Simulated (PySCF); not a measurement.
[Zn(OCH3)(N(CH3)2)], neutral singlet in the gas phase. 

Cartesian coordinates (Å):
```xyz
15

Zn     0.0051     0.6860     0.1588
O     -1.6956     1.1141    -0.1650
C     -2.4655     0.5412    -1.1931
H     -3.4854     0.9935    -1.1765
H     -2.6083    -0.5652    -1.0904
H     -2.0567     0.7204    -2.2207
N      1.7158     0.4922     0.7511
C      2.8195     1.0778     0.0156
C      2.1015    -0.6697     1.5273
H      3.6376     1.3947     0.7115
H      3.2948     0.3840    -0.7293
H      2.4984     1.9863    -0.5374
H      2.5170    -1.5145     0.9142
H      2.8956    -0.4055     2.2713
H      1.2418    -1.0723     2.1044
```
Charge 0, multiplicity 1.

All levels are single points at this geometry (BP86-D3(BJ)/def2-SVP); Pople sets use spherical d functions. Orbital energies aren't observables, and empty levels follow the basis.

M06-2X/6-31G* (LANL2DZ on Zn) in PySCF gives dipole (D) = 1.80.

### Question
Estimate the dipole (D) from each of these levels: B3LYP-D3(BJ)/def2-TZVP in PySCF; PBE-D3(BJ)/def2-TZVP in PySCF; TPSSh-D3(BJ)/def2-TZVP in PySCF; B3LYP/6-31G* (LANL2DZ on Zn) in PySCF; BP86/6-31G* (LANL2DZ on Zn) in PySCF; PBE/6-31G* (LANL2DZ on Zn) in PySCF; SVWN5/6-31G* (LANL2DZ on Zn) in PySCF; HF/6-31G* (LANL2DZ on Zn) in PySCF.

### Answer

| level | dipole (D) |
|---|---|
| B3LYP-D3(BJ)/def2-TZVP in PySCF | 1.66 |
| PBE-D3(BJ)/def2-TZVP in PySCF | 1.54 |
| TPSSh-D3(BJ)/def2-TZVP in PySCF | 1.60 |
| B3LYP/6-31G* (LANL2DZ on Zn) in PySCF | 1.67 |
| BP86/6-31G* (LANL2DZ on Zn) in PySCF | 1.54 |
| PBE/6-31G* (LANL2DZ on Zn) in PySCF | 1.56 |
| SVWN5/6-31G* (LANL2DZ on Zn) in PySCF | 1.64 |
| HF/6-31G* (LANL2DZ on Zn) in PySCF | 2.03 |
